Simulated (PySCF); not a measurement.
## Electronic absorption of C5H12FOPSi

Species: C5H12FOPSi.
SMILES with atom numbers: `[CH3:1][P@:2]1(=[O:3])[CH2:4][CH2:5][Si@@H:6]([F:7])[CH2:8][CH2:9]1` (hydrogens: H10, H11, H12 on C1; H13, H14 on C4; H15, H16 on C5; H17 on Si6; H18, H19 on C8; H20, H21 on C9)

Level of theory: PySCF, TDDFT wB97X-D/def2-SVPD, vertical, gas phase, core orbitals frozen in the response. The structure is a single PBE0-D3(BJ)/def2-SVP conformer in the gas phase; no vibrational or solvent corrections.

Problem. List the vertical singlet excitations with oscillator strengths and describe the spectrum.

Solution. 

```
state  λ (nm)  E (eV)       f  |μ| (D)  symmetry   main configurations (H = HOMO, L = LUMO)
   S1   172.1    7.21   0.017     0.79        A″                                  H→L (83%)
   S2   165.9    7.47   0.033     1.09        A′                 H-1→L (73%), H-1→L+5 (10%)
   S3   163.3    7.59  0.0063     0.47        A″      H→L+1 (42%), H-2→L (17%), H→L+5 (10%)
   S4   155.6    7.97  0.0037     0.35        A″      H→L+3 (30%), H-2→L (25%), H→L+1 (20%)
   S5   154.6    8.02  0.0007     0.15         –  H-1→L+1 (35%), H-1→L+5 (17%), H-1→L (15%)
   S6   154.2    8.04  0.0001     0.06         –    H→L+5 (37%), H-2→L+1 (14%), H-2→L (14%)
   S7   151.1    8.21  0.0003     0.10         –  H-3→L (50%), H-3→L+1 (22%), H-3→L+3 (11%)
   S8   148.9    8.33  0.0049     0.39        A″      H→L+3 (32%), H→L+4 (20%), H-2→L (12%)
   S9   148.3    8.36  0.0022     0.27        A′                 H→L+2 (77%), H-2→L+2 (10%)
  S10   146.7    8.45   0.048     1.23        A′               H-1→L+3 (66%), H-1→L+5 (11%)
```

Triplets (Tamm–Dancoff): T1 7.04 eV, H→L (70%), H→L+5 (8%); T2 7.26 eV, H-1→L (50%), H-1→L+5 (20%), H-1→L+1 (8%); T3 7.31 eV, H→L+1 (32%), H-2→L (19%), H→L+5 (10%); T4 7.77 eV, H-1→L (18%), H-1→L+1 (18%), H-3→L (17%).

The lowest singlet lies at 7.21 eV (172 nm, vacuum ultraviolet) and is weak; its leading configuration is HOMO→LUMO (83%). The strongest level in the table is S10 at 8.45 eV (147 nm, f = 0.048). It is the last of those listed, so stronger ones may follow. Löwdin shares by element: HOMO oxygen 52%, carbon 19% or more, phosphorus 13% (atoms not listed hold the other 16%); LUMO carbon 30% or more, hydrogen 8% or more (atoms not listed hold the other 62%). The oscillator strengths of these states sum to 0.117; summed over the whole spectrum of an exact calculation they would give the number of electrons, 88 (Thomas–Reiche–Kuhn). Of the 10 states listed, 3 reach f = 0.01 and 2 stay under 0.0005. The listed states span 1.25 eV, and the widest gap between neighbours is 0.38 eV (S3 to S4). No computed singlet lies in the visible range (380 to 750 nm); the lowest, at 172 nm, stands 3.94 eV above its violet end (3.26 eV). The vertical ionisation energy (ΔSCF) is 9.48 eV, 1.03 eV above S10. Symmetry labels in Cs follow from the direction of the transition dipole and are given only for states with f of 0.002 or more. The window holds the lowest 10 singlets.

Cost: the TDDFT wB97X-D/def2-SVPD run behind this (21 atoms in its input) needed 8.1 min of wall time on one thread of Arm Neoverse V2, with a peak memory of 1.3 GiB. The host was shared, so the time is rough.
